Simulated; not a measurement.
N-butylpyridinium salts: PBE0-D4/def2-TZVP single points on relaxed structures, gas phase. Core potentials for I, Sb, no spin–orbit coupling. A negative affinity means that the extra electron isn't bound at that geometry and level; within about 0.2 eV of zero the sign isn't settled. Binding counts from free atoms in the multiplicity of their measured ground term, without zero-point energy. Sets without diffuse functions give affinities that are too small. A dash marks a value that wasn't run or was left out as unsound. The structures are stationary points that may keep the symmetry of their start. Remarks come from the PBE and PBE0 runs and from stability tests at other levels; not every state was tested. A HOMO above zero means that the electron is unbound at that level and held by the basis, or that self-interaction error raises the level; the energy of removing that electron tells which. HOMO above LUMO (over both spins in singlets and doublets, within one spin in higher multiplets; at PBE or PBE0), or a gap under 0.15 eV within one spin, warns that the state may not be the lowest or that an electron is smeared out.

| species | atoms | state | geometry | HOMO (eV) | LUMO (eV) | gap (eV) | vertical IE (eV) | vertical EA (eV) | vertical triplet (eV) | binding per atom (eV) | point group (within 0.1 Å) | remarks |
| --- | --- | --- | --- | --- | --- | --- | --- | --- | --- | --- | --- | --- |
| N-butylpyridinium bromide (C9H14BrN) | 25 | singlet | r2SCAN-D4/def2-SVP | -5.83 | -1.73 | 4.10 | 7.52 | 0.23 | 2.50 | 4.41 | – | HOMO above zero (-1 doublet) |
| N-butylpyridinium chloride (C9H14ClN) | 25 | singlet | PBE-D4/def2-SVP | -6.01 | -1.29 | 4.72 | 7.70 | -0.26 | 2.73 | 4.41 | – | HOMO above zero (-1 doublet) |
| N-butylpyridinium iodide (C9H14IN) | 25 | singlet | PBE0-D4/def2-SVP | -5.47 | -2.02 | 3.45 | 7.12 | 0.59 | 2.14 | 4.39 | – | HOMO above zero (-1 doublet) |
| N-butylpyridinium tetrafluoroborate (C9H14BF4N) | 29 | singlet | r2SCAN-D4/def2-SVP | -8.63 | -2.63 | 6.00 | – | – | – | 4.60 | – | gap within one spin near zero at PBE or PBE0 (+1 doublet), HOMO above LUMO (+1 doublet), HOMO above zero (-1 doublet), gap within one spin near zero at PBE or PBE0 (triplet) |
| N-butylpyridinium hexafluoroantimonate (C9H14F6NSb) | 31 | singlet | PBE-D4/def2-SVP | -9.36 | -3.18 | 6.18 | 10.89 | 1.55 | 3.95 | 4.30 | – | gap within one spin near zero at PBE or PBE0 (+1 doublet), HOMO above LUMO (+1 doublet), HOMO above zero (-1 doublet), gap within one spin near zero at PBE or PBE0 (-1 doublet) |

The gap (eV) runs from 3.45 (N-butylpyridinium iodide) to 6.18 (N-butylpyridinium hexafluoroantimonate). The vertical IE (eV) runs from 7.12 (N-butylpyridinium iodide) to 10.89 (N-butylpyridinium hexafluoroantimonate). The vertical EA (eV) runs from -0.26 (N-butylpyridinium chloride) to 1.55 (N-butylpyridinium hexafluoroantimonate). The vertical triplet (eV) runs from 2.14 (N-butylpyridinium iodide) to 3.95 (N-butylpyridinium hexafluoroantimonate).

Wall times, where recorded: PBE0-D4/def2-TZVP single point (17 runs, 25 to 31 atoms), 6.5 to 85 s each on 2 to 4 threads, plus one NVIDIA H100 GPU for 4 of the runs; r2SCAN-D4/def2-SVP relaxation (2 runs, 25 to 29 atoms), 74 s to 1.7 min each on 4 threads; PBE-D4/def2-SVP relaxation (2 runs, 25 to 31 atoms), 54 s to 2.7 min each on 2 to 4 threads, plus one NVIDIA H100 GPU for one of the runs; PBE0-D4/def2-SVP relaxation (25 atoms), 2 min on 4 threads. They ran on 2 to 4 threads of various AMD EPYC and Arm Neoverse processors, plus one NVIDIA H100 GPU for 5 of the runs. Launch command of the longest: `dft run in.yaml --threads 2 --pin off --events-out ev --progress --plain --max-ram 32768MiB --backend cuda --devices 0, --max-vram 18GiB`. This isn't a like-for-like benchmark. The hosts and some GPUs were shared, so the times are rough. The program was a development build.
